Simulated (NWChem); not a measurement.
System: BAsH6; SMILES of its parts B.[AsH3]

Excerpt of the output:

```
             Northwest Computational Chemistry Package (NWChem) 7.3.0
             --------------------------------------------------------

 C3  symmetry detected

                             Geometry "geometry" -> ""
                             -------------------------

 Output coordinates in angstroms (scale by  1.889725989 to convert to a.u.)

  No.       Tag          Charge          X              Y              Z
 ---- ---------------- ---------- -------------- -------------- --------------
    1 B                    5.0000     0.00000000    -0.00000000    -1.70928436
    2 H                    1.0000     0.00000016     1.18915230    -1.97714236
    3 H                    1.0000     1.02983602    -0.59457629    -1.97714236
    4 H                    1.0000    -1.02983619    -0.59457601    -1.97714236
    5 As                  33.0000     0.00000000    -0.00000000     0.34153764
    6 H                    1.0000     1.14824947     0.65801310     1.06903564
    7 H                    1.0000    -0.00426867    -1.32341976     1.06903564
    8 H                    1.0000    -1.14398080     0.66540666     1.06903564

 Effective nuclear repulsion energy (a.u.)     109.2889194357

      Symmetry information
      --------------------

 Group name             C3
 Group number              5
 Group order               3
 No. of unique centers     4

                                 NWChem DFT Module
                                 -----------------

 Summary of "ao basis" -> "ao basis" (spherical)
 ------------------------------------------------------------------------------
       Tag                 Description            Shells   Functions and Types
 ---------------- ------------------------------  ------  ---------------------
 B                           sto-3g                  3        5   2s1p
 H                           sto-3g                  1        1   1s
 As                          sto-3g                  8       18   4s3p1d

      Symmetry analysis of basis
      --------------------------

        a          13
        e+          8
        e-          8

  Rotation of axis

            General Information
            -------------------
          SCF calculation type: DFT
          Wavefunction type:  closed shell.
          No. of atoms     :     8
          No. of electrons :    44
           Alpha electrons :    22
            Beta electrons :    22
          Charge           :     0
          Spin multiplicity:     1
          Use of symmetry is: on ; symmetry adaption is: on
          Maximum number of iterations: 150
          AO basis - number of functions:    29
                     number of shells:    17
          Convergence on energy requested:  1.00D-06
          Convergence on density requested:  1.00D-05
          Convergence on gradient requested:  5.00D-04

              XC Information
              --------------
                  TPSS metaGGA Exchange Functional  1.000
             TPSS03 metaGGA Correlation Functional  1.000

             Grid Information
             ----------------
          Grid used for XC integration:  medium
          Radial quadrature: Mura-Knowles
          Angular quadrature: Lebedev.
          Tag              B.-S. Rad. Rad. Pts. Rad. Cut. Ang. Pts.
          ---              ---------- --------- --------- ---------
          B                   0.85       49           8.0       434
          H                   0.35       45          10.0       434
          As                  1.15      112           8.0       590
          Grid pruning is: on
          Number of quadrature shells:   251
          Spatial weights used:  Erf1

      Superposition of Atomic Density Guess
      -------------------------------------

 Sum of atomic energies:       -2236.15049940

      Non-variational initial energy
      ------------------------------

 Total energy =   -2236.096089
 1-e energy   =   -3356.138179
 2-e energy   =    1010.753170
 HOMO         =      -0.205920
 LUMO         =       0.384025

      Symmetry analysis of molecular orbitals - initial
      -------------------------------------------------

  Numbering of irreducible representations:

     1 a           2 e+          3 e-

  Orbital symmetries:

     1 a           2 a           3 a           4 e+          5 e+
     6 a           7 a           8 a           9 e+         10 e+
    11 e+         12 e+         13 a          14 e+         15 e+
    16 a          17 a          18 e+         19 e+         20 e+
    21 e+         22 a          23 e+         24 e+         25 a
    26 a          27 a          28 e+         29 e+

     ---------------------------------------------
      Total Density - Mulliken Population Analysis
     ---------------------------------------------

    Atom       Charge   Shell Charges
 -----------   ------   -------------------------------------------------------
    1 B    5     5.15   1.99  1.13  2.03
    2 H    1     1.15   1.15
    3 H    1     1.15   1.15
    4 H    1     1.15   1.15
    5 As  33    32.34   2.00  2.00  6.00  2.00  5.95  1.50  2.91  9.98
    6 H    1     1.02   1.02
    7 H    1     1.02   1.02
    8 H    1     1.02   1.02

   convergence    iter        energy       DeltaE   RMS-Dens  Diis-err
 ---------------- ----- ----------------- --------- --------- ---------
 d= 0,ls=0.0,diis     1  -2238.6582850511 -2.35D+03  2.48D-02  1.90D-01
 d= 0,ls=0.0,diis     2  -2238.6919327278 -3.36D-02  6.95D-03  4.82D-03
 d= 0,ls=0.0,diis     3  -2238.6934884506 -1.56D-03  1.79D-03  7.29D-04
 d= 0,ls=0.0,diis     4  -2238.6936886748 -2.00D-04  2.55D-04  3.54D-05
 d= 0,ls=0.0,diis     5  -2238.6936953184 -6.64D-06  2.91D-05  4.75D-07
 d= 0,ls=0.0,diis     6  -2238.6936953995 -8.12D-08  7.51D-06  2.51D-08

         Total DFT energy =    -2238.693695399514
      One electron energy =    -3348.977935033592
           Coulomb energy =     1091.122527539072
    Exchange-Corr. energy =      -90.127207340704
 Nuclear repulsion energy =      109.288919435711

 Numeric. integr. density =       43.999985596302

                  Occupations of the irreducible representations
                  ----------------------------------------------

                     irrep           alpha         beta
                     --------     --------     --------
                     a                10.0         10.0
                     e+               12.0         12.0
                     e-                0.0          0.0

                       DFT Final Molecular Orbital Analysis
                       ------------------------------------

 Vector   20  Occ=2.000000D+00  E=-2.137638D-01  Symmetry=a
              MO Center= -2.4D-13, -8.0D-13, -1.1D+00, r^2= 2.6D+00
   Bfn.  Coefficient  Atom+Function         Bfn.  Coefficient  Atom+Function
  ----- ------------  ---------------      ----- ------------  ---------------
    21      0.548612  5 As pz                18     -0.420321  5 As s
     5     -0.319170  1 B  pz                 2      0.246961  1 B  s
     6      0.232958  2 H  s                  7      0.232958  3 H  s
     8      0.232958  4 H  s                 17     -0.181135  5 As pz
    27      0.152836  6 H  s                 28      0.152836  7 H  s

 Vector   21  Occ=2.000000D+00  E=-1.904170D-01  Symmetry=e+
              MO Center= -1.7D-01,  2.6D-01, -1.8D+00, r^2= 1.8D+00
   Bfn.  Coefficient  Atom+Function         Bfn.  Coefficient  Atom+Function
  ----- ------------  ---------------      ----- ------------  ---------------
     6      0.504156  2 H  s                  4      0.468142  1 B  py
     8     -0.380469  4 H  s                 28      0.153422  7 H  s
     3      0.137672  1 B  px                 7     -0.123687  3 H  s
    27     -0.115321  6 H  s                 23      0.056891  5 As d -1
    29     -0.038101  8 H  s                 26      0.026644  5 As d  2

 Vector   22  Occ=2.000000D+00  E=-1.904170D-01  Symmetry=e+
              MO Center=  1.7D-01, -2.6D-01, -1.8D+00, r^2= 1.8D+00
   Bfn.  Coefficient  Atom+Function         Bfn.  Coefficient  Atom+Function
  ----- ------------  ---------------      ----- ------------  ---------------
     7      0.510738  3 H  s                  3      0.468142  1 B  px
     8     -0.362485  4 H  s                 29      0.155159  8 H  s
     6     -0.148253  2 H  s                  4     -0.137672  1 B  py
    27     -0.110576  6 H  s                 25     -0.056891  5 As d  1
    28     -0.044583  7 H  s                 22      0.026644  5 As d -2

 Vector   23  Occ=0.000000D+00  E= 1.556611D-01  Symmetry=e+
              MO Center=  1.9D-01,  8.1D-02,  5.2D-01, r^2= 2.2D+00
   Bfn.  Coefficient  Atom+Function         Bfn.  Coefficient  Atom+Function
  ----- ------------  ---------------      ----- ------------  ---------------
    19      0.888189  5 As px                27     -0.822415  6 H  s
    20      0.576673  5 As py                28      0.450759  7 H  s
    29      0.371656  8 H  s                 15     -0.217365  5 As px
     8      0.181764  4 H  s                 16     -0.141128  5 As py
     6     -0.099086  2 H  s                  7     -0.082678  3 H  s

 Vector   24  Occ=0.000000D+00  E= 1.556611D-01  Symmetry=e+
              MO Center= -1.9D-01, -8.1D-02,  5.2D-01, r^2= 2.2D+00
   Bfn.  Coefficient  Atom+Function         Bfn.  Coefficient  Atom+Function
  ----- ------------  ---------------      ----- ------------  ---------------
    20      0.888189  5 As py                29     -0.735067  8 H  s
    28      0.689398  7 H  s                 19     -0.576673  5 As px
    16     -0.217365  5 As py                 7      0.162149  3 H  s
     6     -0.152676  2 H  s                 15      0.141128  5 As px
    12      0.068848  5 As py                23      0.065756  5 As d -1

 Vector   25  Occ=0.000000D+00  E= 2.053777D-01  Symmetry=a
              MO Center=  2.2D-14,  2.8D-14,  2.3D-01, r^2= 3.1D+00
   Bfn.  Coefficient  Atom+Function         Bfn.  Coefficient  Atom+Function
  ----- ------------  ---------------      ----- ------------  ---------------
    18      1.164183  5 As s                 27     -0.622248  6 H  s
    28     -0.622248  7 H  s                 29     -0.622248  8 H  s
     5     -0.619032  1 B  pz                 2     -0.290159  1 B  s
    21      0.251806  5 As pz                14     -0.116461  5 As s
    10      0.076819  5 As s                  1      0.065473  1 B  s

     ---------------------------------------------
      Total Density - Mulliken Population Analysis
     ---------------------------------------------

    Atom       Charge   Shell Charges
 -----------   ------   -------------------------------------------------------
    1 B    5     5.11   1.99  0.95  2.18
    2 H    1     1.10   1.10
    3 H    1     1.10   1.10
    4 H    1     1.10   1.10
    5 As  33    32.52   2.00  2.00  6.00  2.00  5.93  1.57  3.08  9.95
    6 H    1     1.03   1.03
    7 H    1     1.03   1.03
    8 H    1     1.03   1.03

     -------------------------------------------
      Total Density - Lowdin Population Analysis
     -------------------------------------------

    Atom       Charge   Shell Charges
 -----------   ------   -------------------------------------------------------
    1 B    5     5.25   1.98  0.90  2.38
    2 H    1     1.08   1.08
    3 H    1     1.08   1.08
    4 H    1     1.08   1.08
    5 As  33    32.34   2.00  2.00  6.00  2.00  5.91  1.39  3.10  9.95
    6 H    1     1.05   1.05
    7 H    1     1.05   1.05
    8 H    1     1.05   1.05

     Multipole analysis of the density
     ---------------------------------

     L   x y z        total         alpha         beta         nuclear
     -   - - -        -----         -----         ----         -------
     0   0 0 0     -0.000000    -22.000000    -22.000000     44.000000

     1   1 0 0      0.000000      0.000000      0.000000      0.000000
     1   0 1 0     -0.000000     -0.000000     -0.000000      0.000000
     1   0 0 1      2.103465      1.051733      1.051733      0.000000

     2   2 0 0    -19.321420    -18.138974    -18.138974     16.956527
     2   1 1 0      0.000000      0.000000      0.000000     -0.000000
     2   1 0 1      0.000000      0.000000      0.000000      0.000000
     2   0 2 0    -19.321420    -18.138974    -18.138974     16.956527
     2   0 1 1      0.000000      0.000000      0.000000      0.000000
     2   0 0 2    -24.579272    -72.307505    -72.307505    120.035739
```

Level: TPSS/STO-3G. Coordinates come from a PBE0/def2-SVP optimisation.

### Question
Write an input that gives this output.

### Answer
This is not unique; one that fits is the input that was run:
```
start job
memory heap 200 mb stack 900 mb global 1100 mb
geometry units angstroms noautoz
  B      0.000000     0.000000    -1.695392
  H      0.885400     0.793820    -1.963250
  H      0.244768    -1.163689    -1.963250
  H     -1.130168     0.369869    -1.963250
  As     0.000000     0.000000     0.355430
  H      1.256448    -0.415688     1.082928
  H     -0.988220    -0.880272     1.082928
  H     -0.268228     1.295960     1.082928
end
basis spherical
  B library sto-3g
  H library sto-3g
  As library sto-3g
end
dft
  xc xtpss03 ctpss03
  iterations 150
  mulliken
end
task dft energy
```
